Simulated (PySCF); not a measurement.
ClTe (SMILES Cl[Te+]), charge +1, equal numbers of spin-up and spin-down electrons, all electrons, no relativity, geometry from GFN2-xTB with bond 2-1 at 1.4 times its length.

PySCF was given this input:
```python
from pyscf import gto, scf, mcscf
import numpy

mol = gto.M(
    atom='''
Te   -0.00000000   -0.00000000   -0.54661504
Cl    0.00000000    0.00000000    2.55944453
''',
    basis='sto-3g',
    charge=1,
    verbose=4,
)

mf = scf.RHF(mol)
mf.kernel()
mc = mcscf.CASSCF(mf, 2, 2)
mc.kernel()
occ = numpy.linalg.eigvalsh(mc.fcisolver.make_rdm1(mc.ci, mc.ncas, mc.nelecas))[::-1]
ss = mc.fcisolver.spin_square(mc.ci, mc.ncas, mc.nelecas)[0]
print('natural occupations', occ.round(4), ' <S^2>', round(ss, 4))
```

Question: What does this run give for the SCF-reference HOMO-LUMO gap, number of basis functions, nuclear repulsion energy, natural occupations of the active orbitals, total energy?

Answer: 
| Quantity | Value |
|---|---|
| SCF-reference HOMO-LUMO gap | 7.35 eV |
| number of basis functions | 36 |
| nuclear repulsion energy | 150.6065 Eh |
| natural occupations of the active orbitals | 1.00, 1.00 |
| total energy | -7001.3898 Eh |

The CASSCF state is a triplet (<S^2> = 2.0), not a singlet: the input fixes only the numbers of spin-up and spin-down electrons, not the total spin, so the solver can land on the M_S = 0 component of the triplet. The gap belongs to the closed-shell RHF reference.
